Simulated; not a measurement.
Relaxation of Ga(Me)2Cl (intended: SMILES [CH3][Ga]([CH3])[Cl]; flat 2D drawing taken as the geometry). Method: B3LYP (VWN5)/def2-TZVP, restricted as run.

Input:
```yaml
crystal:
  periodic: [false, false, false]
  atoms:
    - { symbol: Ga, position_ang: [0.0003, -0.7289, 0.0] }
    - { symbol: C, position_ang: [1.7889, 0.3037, 0.0] }
    - { symbol: H, position_ang: [2.7358, 0.8504, 0.0] }
    - { symbol: H, position_ang: [2.3339, -0.6403, 0.0] }
    - { symbol: H, position_ang: [1.2423, 1.2504, 0.0] }
    - { symbol: C, position_ang: [-1.7883, 0.3037, 0.0] }
    - { symbol: H, position_ang: [-2.7353, 0.8505, 0.0] }
    - { symbol: H, position_ang: [-2.335, -0.6434, 0.0] }
    - { symbol: H, position_ang: [-1.243, 1.2481, 0.0] }
    - { symbol: Cl, position_ang: [0.0003, -2.7942, 0.0] }
basis:
  gaussian: { orbitals: def2-TZVP }
hamiltonian:
  xc: b3lyp5
magnetization:
  spin_polarized: false
relax:
  f_tol: 0.004
  max_steps: 150
  escape_saddle: false
```

Output:

```
[...]
integrals: 0.12 GiB planned
1290 factors; their error is unknown
mean field: 1.00 GiB planned
mean field -67070.87933106 eV, -2464.8093531416 hartree, gradient 1.7e-5 eV, S^2 0.000000; 0 other end points of the search recorded, 0 dependent functions left out
the calculation of the forces begins
reference -67070.87960906 eV, -2464.8093633581 hartree; 33, 33 occupied and 150, 150 virtual orbitals, 1290 factors
relax step  32: F+E_penalty+E_count = -67070.87933106 eV  Δ(F+E_penalty+E_count) = -3.581e-5 eV  max|allowed force component| = 7.748e-4 eV/Å  Δτ_max = 0.0070 Å  (31 SCF iters, accepted)
these checks for a lower state are left out or cut short: starts, cluster_reference, orbital_swaps, neighbouring_geometries, increment
integrals: 0.12 GiB planned
1290 factors; their error is unknown
mean field: 1.00 GiB planned
mean field evaluation 256: about -67070.8794 eV, gradient 1.7e-5 eV
mean field -67070.87942598 eV, -2464.8093566298 hartree, gradient 1.7e-5 eV, S^2 0.000000; 0 other end points of the search recorded, 0 dependent functions left out
the calculation of the forces begins
reference -67070.87970390 eV, -2464.8093668431 hartree; 33, 33 occupied and 150, 150 virtual orbitals, 1290 factors
relax step  33: F+E_penalty+E_count = -67070.87942598 eV  Δ(F+E_penalty+E_count) = -9.492e-5 eV  max|allowed force component| = 1.472e-2 eV/Å  Δτ_max = 0.0391 Å  (29 SCF iters, accepted)
these checks for a lower state are left out or cut short: starts, cluster_reference, orbital_swaps, neighbouring_geometries, increment
integrals: 0.12 GiB planned
1290 factors; their error is unknown
mean field: 1.00 GiB planned
mean field -67070.87943766 eV, -2464.8093570590 hartree, gradient 1.7e-5 eV, S^2 0.000000; 0 other end points of the search recorded, 0 dependent functions left out
the calculation of the forces begins
reference -67070.87971560 eV, -2464.8093672732 hartree; 33, 33 occupied and 150, 150 virtual orbitals, 1290 factors
relax step  34: F+E_penalty+E_count = -67070.87943766 eV  Δ(F+E_penalty+E_count) = -1.168e-5 eV  max|allowed force component| = 2.884e-2 eV/Å  Δτ_max = 0.0359 Å  (29 SCF iters, accepted)
these checks for a lower state are left out or cut short: starts, cluster_reference, orbital_swaps, neighbouring_geometries, increment
integrals: 0.12 GiB planned
1290 factors; their error is unknown
mean field: 1.00 GiB planned
mean field -67070.87953539 eV, -2464.8093606505 hartree, gradient 1.7e-5 eV, S^2 0.000000; 0 other end points of the search recorded, 0 dependent functions left out
the calculation of the forces begins
reference -67070.87981327 eV, -2464.8093708625 hartree; 33, 33 occupied and 150, 150 virtual orbitals, 1290 factors
relax step  35: F+E_penalty+E_count = -67070.87953539 eV  Δ(F+E_penalty+E_count) = -9.773e-5 eV  max|allowed force component| = 1.101e-2 eV/Å  Δτ_max = 0.0138 Å  (30 SCF iters, accepted)
these checks for a lower state are left out or cut short: starts, cluster_reference, orbital_swaps, neighbouring_geometries, increment
integrals: 0.12 GiB planned
1290 factors; their error is unknown
mean field: 1.00 GiB planned
mean field -67070.87956130 eV, -2464.8093616027 hartree, gradient 1.7e-5 eV, S^2 0.000000; 0 other end points of the search recorded, 0 dependent functions left out
the calculation of the forces begins
reference -67070.87983919 eV, -2464.8093718152 hartree; 33, 33 occupied and 150, 150 virtual orbitals, 1290 factors
relax step  36: F+E_penalty+E_count = -67070.87956130 eV  Δ(F+E_penalty+E_count) = -2.591e-5 eV  max|allowed force component| = 4.853e-3 eV/Å  Δτ_max = 0.0122 Å  (30 SCF iters, accepted)
these checks for a lower state are left out or cut short: starts, cluster_reference, orbital_swaps, neighbouring_geometries, increment
integrals: 0.12 GiB planned
1290 factors; their error is unknown
mean field: 1.00 GiB planned
mean field -67070.87957929 eV, -2464.8093622639 hartree, gradient 1.7e-5 eV, S^2 0.000000; 0 other end points of the search recorded, 0 dependent functions left out
the calculation of the forces begins
reference -67070.87985726 eV, -2464.8093724790 hartree; 33, 33 occupied and 150, 150 virtual orbitals, 1290 factors
relax step  37: F+E_penalty+E_count = -67070.87957929 eV  Δ(F+E_penalty+E_count) = -1.799e-5 eV  max|allowed force component| = 1.173e-2 eV/Å  Δτ_max = 0.0318 Å  (29 SCF iters, accepted)
these checks for a lower state are left out or cut short: starts, cluster_reference, orbital_swaps, neighbouring_geometries, increment
integrals: 0.12 GiB planned
1290 factors; their error is unknown
mean field: 1.00 GiB planned
mean field evaluation 288: about -67070.8795 eV, gradient 3.2e-1 eV
mean field -67070.87959437 eV, -2464.8093628181 hartree, gradient 1.7e-5 eV, S^2 0.000000; 0 other end points of the search recorded, 0 dependent functions left out
the calculation of the forces begins
reference -67070.87987232 eV, -2464.8093730324 hartree; 33, 33 occupied and 150, 150 virtual orbitals, 1290 factors
relax step  38: F+E_penalty+E_count = -67070.87959437 eV  Δ(F+E_penalty+E_count) = -1.508e-5 eV  max|allowed force component| = 5.334e-3 eV/Å  Δτ_max = 0.0093 Å  (30 SCF iters, accepted)
these checks for a lower state are left out or cut short: starts, cluster_reference, orbital_swaps, neighbouring_geometries, increment
integrals: 0.12 GiB planned
1290 factors; their error is unknown
mean field: 1.00 GiB planned
mean field -67070.87960075 eV, -2464.8093630525 hartree, gradient 1.7e-5 eV, S^2 0.000000; 0 other end points of the search recorded, 0 dependent functions left out
the calculation of the forces begins
reference -67070.87987868 eV, -2464.8093732661 hartree; 33, 33 occupied and 150, 150 virtual orbitals, 1290 factors
relax step  39: F+E_penalty+E_count = -67070.87960075 eV  Δ(F+E_penalty+E_count) = -6.377e-6 eV  max|allowed force component| = 1.543e-3 eV/Å  Δτ_max = 0.0052 Å  (31 SCF iters, accepted)
these checks for a lower state are left out or cut short: starts, cluster_reference, orbital_swaps, neighbouring_geometries, increment
integrals: 0.12 GiB planned
1290 factors; their error is unknown
mean field: 1.00 GiB planned
mean field -67070.87960322 eV, -2464.8093631433 hartree, gradient 1.7e-5 eV, S^2 0.000000; 0 other end points of the search recorded, 0 dependent functions left out
the calculation of the forces begins
reference -67070.87988115 eV, -2464.8093733570 hartree; 33, 33 occupied and 150, 150 virtual orbitals, 1290 factors
relax step  40: F+E_penalty+E_count = -67070.87960322 eV  Δ(F+E_penalty+E_count) = -2.472e-6 eV  max|allowed force component| = 9.941e-4 eV/Å  Δτ_max = 0.0085 Å  (30 SCF iters, accepted)
these checks for a lower state are left out or cut short: starts, cluster_reference, orbital_swaps, neighbouring_geometries, increment
integrals: 0.12 GiB planned
1290 factors; their error is unknown
mean field: 1.00 GiB planned
mean field -67070.87960404 eV, -2464.8093631733 hartree, gradient 1.7e-5 eV, S^2 0.000000; 0 other end points of the search recorded, 0 dependent functions left out
the calculation of the forces begins
reference -67070.87988196 eV, -2464.8093733869 hartree; 33, 33 occupied and 150, 150 virtual orbitals, 1290 factors
relax step  41: F+E_penalty+E_count = -67070.87960404 eV  Δ(F+E_penalty+E_count) = -8.172e-7 eV  max|allowed force component| = 1.782e-3 eV/Å  Δτ_max = 0.0079 Å  (30 SCF iters, accepted)
integrals: 0.12 GiB planned
1290 factors; their error is unknown
mean field: 1.00 GiB planned
mean field evaluation 320: about -67070.7109 eV, gradient 5.9e-1 eV
mean field -67070.87960404 eV, -2464.8093631733 hartree, gradient 2.4e-5 eV, S^2 0.000000; 1 other end points of the search recorded, 0 dependent functions left out
the calculation of the forces begins
reference -67070.87988196 eV, -2464.8093733869 hartree; 33, 33 occupied and 150, 150 virtual orbitals, 1290 factors
Total energy: -67070.87988196 eV, -2464.8093733869 hartree
Atom 0 at    -0.000025    -0.493503     0.000725 Å, force    -0.000040    -0.000050     0.000351 eV/Å
Atom 1 at     1.799228     0.296756     0.165694 Å, force     0.001763     0.000330     0.000067 eV/Å
Atom 2 at     2.422316    -0.041701    -0.664234 Å, force    -0.001036     0.000742     0.001637 eV/Å
Atom 3 at     2.265194    -0.049366     1.090107 Å, force    -0.000835     0.000738    -0.001782 eV/Å
Atom 4 at     1.767385     1.386323     0.167369 Å, force     0.000210    -0.001754    -0.000038 eV/Å
Atom 5 at    -1.799254     0.296407    -0.166154 Å, force    -0.001521     0.000234    -0.000366 eV/Å
Atom 6 at    -2.424595    -0.045507     0.660608 Å, force     0.000977     0.000662    -0.001310 eV/Å
Atom 7 at    -2.262295    -0.046498    -1.093253 Å, force     0.000622     0.000635     0.001501 eV/Å
Atom 8 at    -1.767998     1.385981    -0.163911 Å, force    -0.000171    -0.001458     0.000039 eV/Å
Atom 9 at    -0.000056    -2.688893     0.003048 Å, force     0.000030    -0.000078    -0.000099 eV/Å
Dipole moment:     0.000018     0.598684    -0.000726 e Å
```

Vibrations at the relaxed geometry, end of the output:

```
Atom 2 at     2.422316    -0.041701    -0.664234 Å, force    -0.001041     0.000736     0.001642 eV/Å
Atom 3 at     2.265194    -0.049366     1.090108 Å, force    -0.000830     0.000741    -0.001776 eV/Å
Atom 4 at     1.767385     1.386323     0.167369 Å, force     0.000210    -0.001754    -0.000036 eV/Å
Atom 5 at    -1.799254     0.296407    -0.166154 Å, force    -0.001518     0.000229    -0.000351 eV/Å
Atom 6 at    -2.424595    -0.045507     0.660608 Å, force     0.000983     0.000657    -0.001316 eV/Å
Atom 7 at    -2.262295    -0.046498    -1.093253 Å, force     0.000616     0.000639     0.001493 eV/Å
Atom 8 at    -1.767998     1.385981    -0.163911 Å, force    -0.000171    -0.001457     0.000037 eV/Å
Atom 9 at    -0.000056    -2.688893     0.003048 Å, force     0.000030    -0.000078    -0.000099 eV/Å
Dipole moment:     0.000018     0.598684    -0.000726 e Å
Vibrations: 39.11 42.02 141.61 142.17 148.06 374.28 529.91 595.07 649.82 728.00 750.37 785.45 1234.02 1236.10 1451.01 1452.59 1456.97 1458.10 3034.45 3035.87 3107.68 3108.22 3122.27 3122.90 cm⁻¹, zero-point energy 1.968003 eV
```

Outcome: the intended bonds are there; minimum. The run left the plane of its flat start without a push: numerical noise or an electronic solution of lower symmetry broke it. Bonds are judged by distance (1.2 times the sum of covalent radii, 1.32 for bridging hydrogen, 1.5 where pieces are held stiffly; atoms across a flat four-ring of two O, N, S or halogen bridges, and doubly bridged s-block atoms, are not joined).
